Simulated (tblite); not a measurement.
Species: C3H8BFS.
Numbering: `[CH3:1][CH2:2][BH:3][S:4][CH2:5][F:6]` (hydrogens: H7, H8, H9 on C1; H10, H11 on C2; H12 on B3; H13, H14 on C5)

Computed with GFN2-xTB (tblite), gas phase: L-BFGS steps from a force-field or distance-geometry start until the largest atomic force falls under 0.01 eV/Å.

Step 9: E = -535.8008 eV
```
atom  x, y, z in Å  |  force x, y, z in eV/Å
C1     -1.7312   -0.7934    0.3205    0.011   0.027  -0.010
C2     -1.1860    0.4968   -0.3218    0.000  -0.021  -0.004
B3      0.1204    0.2337   -1.1456    0.028   0.002   0.027
S4      1.6965    1.1058   -0.6931    0.024  -0.030  -0.004
C5      2.2374   -0.1708    0.5245   -0.005   0.032  -0.024
F6      3.4281    0.1800    1.0553    0.023   0.018  -0.005
H7     -2.6498   -0.5845    0.8623   -0.013  -0.013  -0.003
H8     -1.0048   -1.2013    1.0202   -0.031  -0.017   0.013
H9     -1.9344   -1.5472   -0.4362   -0.004   0.019   0.000
H10    -1.9603    0.8760   -0.9981    0.018  -0.011   0.016
H11    -1.0587    1.2518    0.4576    0.002  -0.030  -0.006
H12     0.1586   -0.5374   -2.0260   -0.002   0.020   0.020
H13     1.5160   -0.2349    1.3444   -0.027   0.005  -0.025
H14     2.3674   -1.1298    0.0140   -0.025  -0.004   0.003
```

Step 10: E = -535.8012 eV
```
atom  x, y, z in Å  |  force x, y, z in eV/Å
C1     -1.7316   -0.7939    0.3216    0.010   0.032  -0.019
C2     -1.1854    0.4962   -0.3199    0.011  -0.015  -0.009
B3      0.1213    0.2336   -1.1443    0.035   0.009   0.025
S4      1.6998    1.1049   -0.6952   -0.004  -0.024  -0.018
C5      2.2368   -0.1706    0.5236   -0.003   0.049  -0.035
F6      3.4271    0.1813    1.0532    0.045   0.015   0.015
H7     -2.6511   -0.5847    0.8615   -0.019  -0.011   0.004
H8     -1.0074   -1.2045    1.0220   -0.027  -0.008   0.011
H9     -1.9342   -1.5453   -0.4369   -0.008   0.002  -0.005
H10    -1.9586    0.8756   -0.9980    0.022  -0.018   0.022
H11    -1.0600    1.2519    0.4590    0.010  -0.033  -0.005
H12     0.1614   -0.5366   -2.0256   -0.013   0.023   0.025
H13     1.5150   -0.2335    1.3423   -0.039   0.006  -0.003
H14     2.3663   -1.1296    0.0146   -0.019  -0.026  -0.008
```

**Question.** Estimate the geometry and energy of step 11. (The exact step hangs on the optimiser's Hessian estimate; all steps are aligned on step 10, rigid shifts and turns removed.)

**Answer.** E = -535.8017 eV, largest force 0.055 eV/Å
```
atom  x, y, z in Å  |  force x, y, z in eV/Å
C1     -1.7321   -0.7940    0.3227   -0.001   0.019  -0.022
C2     -1.1843    0.4952   -0.3179    0.025  -0.006  -0.008
B3      0.1230    0.2336   -1.1424    0.034   0.012   0.018
S4      1.7036    1.1035   -0.6980   -0.025  -0.004  -0.035
C5      2.2362   -0.1697    0.5222    0.003   0.044  -0.028
F6      3.4266    0.1830    1.0510    0.047   0.005   0.028
H7     -2.6528   -0.5852    0.8605   -0.021  -0.006   0.007
H8     -1.0112   -1.2085    1.0243   -0.020   0.005   0.006
H9     -1.9341   -1.5430   -0.4379   -0.012  -0.016  -0.012
H10    -1.9563    0.8750   -0.9974    0.024  -0.022   0.021
H11    -1.0614    1.2515    0.4606    0.020  -0.027   0.002
H12     0.1644   -0.5353   -2.0247   -0.024   0.020   0.024
H13     1.5131   -0.2317    1.3395   -0.038   0.010   0.011
H14     2.3645   -1.1297    0.0153   -0.011  -0.035  -0.012
```

The energy changes by -0.0005 eV. The first-order estimate −F·Δx gives -0.0006 eV and the mean of the old and new forces, exact on a quadratic surface, -0.0005 eV. The step makes an angle of 67° with the force vector and moves no atom by more than 0.006 Å.

The cost below is that of the whole relaxation. On one thread, Intel Xeon at 2.50 GHz (x86_64), on a shared host, this took 3.2 s wall.
